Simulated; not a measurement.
Program: an electronic-structure code. Geometries: PBE0-D4/def2-TZVP. ΔE: electronic, gas phase. CCSD(T)/CBS is the MP2 limit (def2-TZVPP, def2-QZVPP) plus CCSD(T) − MP2 in def2-TZVPP, frozen cores. This one scheme is used for every species. DFT in def2-TZVPP. B3LYP here is the variant with VWN-RPA as its local correlation; programs differ in this. One conformer a species, not always the lowest.

Consider the ligand exchange at the Si–C bond: `OC[Si](O)(O)O` + `BO` → `BO[Si](O)(O)O` + CH₃OH.

```
             level  ΔE (kJ/mol)  difference from CCSD(T)/CBS
           PBE0-D4       -107.6                         10.2
           ωB97M-V       -112.4                          5.4
            B2PLYP       -118.5                         -0.7
               PBE        -98.7                         19.1
             B3LYP       -116.5                          1.3
    MP2/def2-TZVPP       -118.5                         -0.7
CCSD(T)/def2-TZVPP       -117.3                          0.5
     HF/def2-QZVPP       -145.8                        -28.0
SCS-MP2/def2-QZVPP       -123.0                         -5.2
     MP2/CBS(def2)       -119.0                         -1.2
       CCSD(T)/CBS       -117.8                            0
```

Largest T1 diagnostic among the species: 0.014.

From PBE to PBE0 (25 % exact exchange), in def2-TZVPP and without D4, ΔE moves by −9.6 kJ/mol. In def2-TZVPP, CCSD(T) changes the Hartree–Fock value by +25.9 kJ/mol (the triples alone add +3.6 kJ/mol) and MP2 changes it by +24.8 kJ/mol.

CCSD(T)/CBS has its own doubt, a few kJ/mol and more with outer-core shells, so smaller differences from it don't rank the levels.

Wall-clock times of runs on species here (5 to 12 atoms): PBE0-D4/def2-TZVPP single point (4 runs), 0.65 to 3.7 s each on 2 to 4 threads; wB97M-V/def2-TZVPP single point (4 runs), 2.7 to 14 s each on 2 to 4 threads; MP2/def2-QZVPP single point (2 runs), 25 to 33 s each on 4 threads; CCSD(T)/def2-TZVPP single point (4 runs), 2.5 s to 6.7 min each on 2 to 4 threads. The processor was Arm Neoverse V1 (where recorded). Some hosts were shared, and the program was a development build.
